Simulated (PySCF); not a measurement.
In(H)2(Cl)(HOMe) (CH₆ClInO), SMILES CO.[Cl][InH2] (of its parts, which are bonded in the computed structure), neutral, multiplicity 1.

Geometry optimised at PBE0-D3(BJ)/def2-SVP. The def2 effective core potentials stand for the cores of In; spin–orbit coupling is left out.

Method: M06-2X/def2-TZVP in PySCF.

Isolated molecule, no solvent.

total energy: -767.23451 hartree
highest occupied level: -9.11 eV
lowest empty level: -0.28 eV
orbital gap: 8.83 eV
dipole moment: 3.86 D
quadrupole, principal values (traceless, Buckingham form, about the centre of nuclear charge): -8.62, -4.95, 13.57 D·Å
mean static polarisability: 66.5 bohr³ (9.86 Å³)
polarisability, principal values: 59.7, 68.0, 71.9 bohr³
